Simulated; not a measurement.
A set of 12 reactions (ligand exchange), with CCSD(T)/CBS values in kJ/mol:

| reaction | ΔE |
| --- | --- |
| `[NH2][SnH2][OH]` + H–F → `[NH2][SnH2][F]` + H₂O | -47.6 |
| `N[SiH2]I` + HCl → `Cl[SiH2]I` + NH₃ | -35.3 |
| `C=C[SiH2][SnH3]` + `[AsH3]` → `C=C[SiH2][AsH2]` + `[SnH4]` | -1.4 |
| `F[SiH3]` + `NC(O)(F)F` → `NC(F)(F)O[SiH3]` + H–F | 41.1 |
| `NBCF` + H–F → `FBCF` + NH₃ | 11.2 |
| `[SiH3][Al]([Cl])[Cl]` + `[NH2][AlH2]` → `[AlH2][NH][SiH3]` + `[Cl][AlH][Cl]` | -40.6 |
| `O=C[SiH2]Br` + H–F → `O=C[SiH2]F` + HBr | -31.6 |
| `N[Si@H](F)O[Si@@H](N)O` + H–F → `N[Si@@H](F)O[Si@@H](N)F` + H₂O | -41.0 |
| `C=C([SiH3])NBF` + `O[SiH3]` → `FBO[SiH3]` + `C=C(N)[SiH3]` | -14.2 |
| `F[CH2][GaH][SH]` + H–F → `F[CH2][GaH][F]` + H₂S | 11.9 |
| `C[CH2][Sn][NH2]` + CH₃OH → `C[O][Sn][NH2]` + `CC` | -103.5 |
| `C[N](C)[In]([OH])[Cl]` + NH₃ → `C[N](C)[In]([NH2])[OH]` + HCl | 116.9 |

Isolated molecules relaxed with PBE0-D4/def2-TZVP; ΔE leaves out vibrations. CCSD(T)/CBS adds triple-zeta CCSD(T) − MP2 to the extrapolated MP2 energy (def2 sets, frozen cores). This one scheme is used for every species. Functionals use def2-TZVPP. B3LYP here is the variant with VWN-RPA as its local correlation; programs differ in this. Elements past krypton have def2 core potentials. For As, Br, Ga, I, In, Sn outer-core shells are correlated without core-valence functions, which leaves a few kJ/mol of doubt a bond. Scalar relativity is left out up to krypton. One conformer a species, not always the lowest.

Problem. Give the mean, mean absolute and largest difference (level minus CCSD(T)/CBS, kJ/mol) for: PBE-D4, PBE0-D4, B3LYP-D4, PBE, B3LYP, HF/def2-TZVPP, MP2/def2-TZVPP, CCSD/def2-TZVPP, HF/def2-QZVPP, MP2/def2-QZVPP, SCS-MP2/def2-QZVPP, HF/CBS(def2), MP2/CBS(def2), CCSD/CBS(def2). (Best estimate.)

Solution. The program gave:
```
             level  mean  mean absolute  largest
            PBE-D4   1.9            3.7     21.1
           PBE0-D4   2.4            3.5     14.4
          B3LYP-D4  -2.6            4.6    -10.8
               PBE   0.9            4.6     22.0
             B3LYP  -4.2            8.2    -18.5
     HF/def2-TZVPP  -7.3           14.1    -24.0
    MP2/def2-TZVPP  -0.4            2.3     -8.3
   CCSD/def2-TZVPP  -1.5            3.7     -9.0
     HF/def2-QZVPP  -8.3           15.2    -26.9
    MP2/def2-QZVPP  -0.4            2.1     -8.8
SCS-MP2/def2-QZVPP  -2.8            3.5    -10.8
      HF/CBS(def2)  -8.4           15.3    -27.3
     MP2/CBS(def2)   0.3            3.0     -8.1
    CCSD/CBS(def2)  -0.8            1.7     -3.2
```

The largest T1 diagnostic in the set is 0.017, for `C[O][Sn][NH2]` (customary mark 0.02).

CCSD(T)/CBS is a level of theory with its own doubt, and the functionals carry their triple-zeta basis error, so these figures describe this set and don't rank the functionals.

Wall times of runs on species here (2 to 15 atoms): PBE-D4/def2-TZVPP single point (39 runs), 0.2 to 13 s each on 2 to 4 threads, plus one NVIDIA H100 GPU for 3 of the runs; B3LYP-D4/def2-TZVPP single point (39 runs), 0.25 to 28 s each on 2 to 4 threads, plus one NVIDIA H100 GPU for 3 of the runs; PBE0-D4/def2-TZVP relaxation (39 runs), 0.6 to 80 s each on 2 to 4 threads, plus one NVIDIA H100 GPU for 4 of the runs; PBE0-D4/def2-TZVP vibrational analysis (30 runs), 0.8 s to 3.5 min each on 2 to 4 threads, plus one NVIDIA H100 GPU for one of the runs. They ran on various AMD EPYC, Arm Neoverse and Intel Xeon processors (where recorded). Some hosts and some GPUs were shared, so the times are rough. The program was a development build.
